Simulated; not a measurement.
Starting geometry of a relaxation: LaCl3, multiplicity 3.

```xyz
4

La     0.0221    -0.0026     0.0230
Cl    -2.1921    -1.3300    -0.3045
Cl     0.1450     2.4677    -0.7932
Cl     2.0249    -1.1351     1.0747
```
Charge 0, spin multiplicity 3.

Method: PBE0/def2-TZVP with def2 ECPs, unrestricted.

After 11 energy evaluations the energy has fallen by 14.33 kJ/mol and the intended bonds are there, in a shape that is trigonal planar. The end point (C2v): minimum.

Final geometry:
```xyz
4

La     0.0793     0.0476     0.0110
Cl    -2.2457    -1.3515    -0.3112
Cl     0.0713     2.5620    -0.8456
Cl     2.0950    -1.2581     1.1458
```

At this level the state lies 452.8 kJ/mol above the end found at multiplicity 1. At the end point <S²> = 2.01. Spin–orbit coupling is left out, which matters for heavy atoms. Bonds are judged by distance (1.2 times the sum of covalent radii, 1.32 for bridging hydrogen, 1.5 where pieces are held stiffly; atoms across a flat four-ring of two O, N, S or halogen bridges, and doubly bridged s-block atoms, are not joined).
